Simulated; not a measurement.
Input (PBE0/def2-TZVP):

Input:
```yaml
crystal:
  periodic: [false, false, false]
  atoms:
    - {symbol: O, position_ang: [1.45394501, -0.20785379, 0.05455583]}
    - {symbol: C, position_ang: [0.27194834, -0.12038035, 0.00643112]}
    - {symbol: C, position_ang: [-1.09230295, -0.60272092, -0.07611734]}
    - {symbol: C, position_ang: [-0.90878382, 0.71139686, -0.00718105]}
    - {symbol: H, position_ang: [-1.25672953, 1.73305677, 0.02475698]}
basis:
  gaussian:
    orbitals: def2-TZVP
hamiltonian:
  xc: {name: PBE0}
magnetization: {spin_polarized: true, initial_magnetization: 1}
```

Output:

```
Functional definition: PBE0
integrals: 0.03 GiB planned
735 factors; their error is unknown
mean field: 0.48 GiB planned
mean field evaluation 1: about -5162.3108 eV, gradient 3.0e1 eV
mean field evaluation 2: about -5161.0185 eV, gradient 3.7e1 eV
mean field evaluation 4: about -5165.8009 eV, gradient 1.3e0 eV
mean field evaluation 8: about -5165.8096 eV, gradient 1.2e-1 eV
mean field evaluation 16: about -5165.8206 eV, gradient 3.7e-4 eV
mean field -5165.82059094 eV, -189.8404051979 hartree, gradient 3.8e-5 eV, S^2 0.756229; 0 other end points of the search recorded, 0 dependent functions left out
reference -5165.82061194 eV, -189.8404059699 hartree; 14, 13 occupied and 116, 117 virtual orbitals, 735 factors
Total energy: -5165.82061194 eV, -189.8404059699 hartree
```
